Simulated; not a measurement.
The polonium ion Po3+, 81 electrons, occupied as [Xe] 4f14 5d9 6s2 6p1 7p1 (not the ground configuration). All-electron calculation, Dirac Kohn-Sham, BP86, spin-unpolarised, spherical densities, finite nucleus; open shells fill j = l - 1/2 first; Fermi nuclear charge, rms radius 5.5628 fm. Program: a radial shooting solver on a logarithmic mesh with Libxc functionals.

Unscreened Slater integrals over Kohn-Sham orbitals (cm^-1). Large and small components are both included. Empty in this configuration: 6p3/2.

\begin{tabular}{lr}
integral & value \\ \hline
F0(7p1/2,7p1/2) & 44322 \\
F0(7p1/2,6p1/2) & 54204 \\
G0(7p1/2,6p1/2) & 3302.7 \\
F0(7p1/2,6s1/2) & 55157 \\
G1(7p1/2,6s1/2) & 5502.9 \\
F0(7p1/2,5d5/2) & 57884 \\
G3(7p1/2,5d5/2) & 2785.9 \\
F0(7p1/2,6p3/2) & 53409 \\
G2(7p1/2,6p3/2) & 4974.4 \\
F0(6p1/2,6p1/2) & 94081 \\
F0(6p1/2,6s1/2) & 99404 \\
G1(6p1/2,6s1/2) & 67807 \\
F0(6p1/2,5d5/2) & 112530 \\
G3(6p1/2,5d5/2) & 15776 \\
F0(6p1/2,6p3/2) & 89552 \\
G2(6p1/2,6p3/2) & 47692 \\
F0(6s1/2,6s1/2) & 106120 \\
F0(6s1/2,5d5/2) & 123910 \\
G2(6s1/2,5d5/2) & 25925 \\
F0(6s1/2,6p3/2) & 93846 \\
G1(6s1/2,6p3/2) & 57217 \\
F0(5d5/2,5d5/2) & 171070 \\
F2(5d5/2,5d5/2) & 90406 \\
F4(5d5/2,5d5/2) & 60911 \\
F0(5d5/2,6p3/2) & 104130 \\
F2(5d5/2,6p3/2) & 35317 \\
G1(5d5/2,6p3/2) & 12206 \\
G3(5d5/2,6p3/2) & 11177 \\
F0(6p3/2,6p3/2) & 85820 \\
F2(6p3/2,6p3/2) & 47240 \\
\end{tabular}

Run time: the calculation behind this took 0.26 s (wall time) on one thread (processor not recorded).
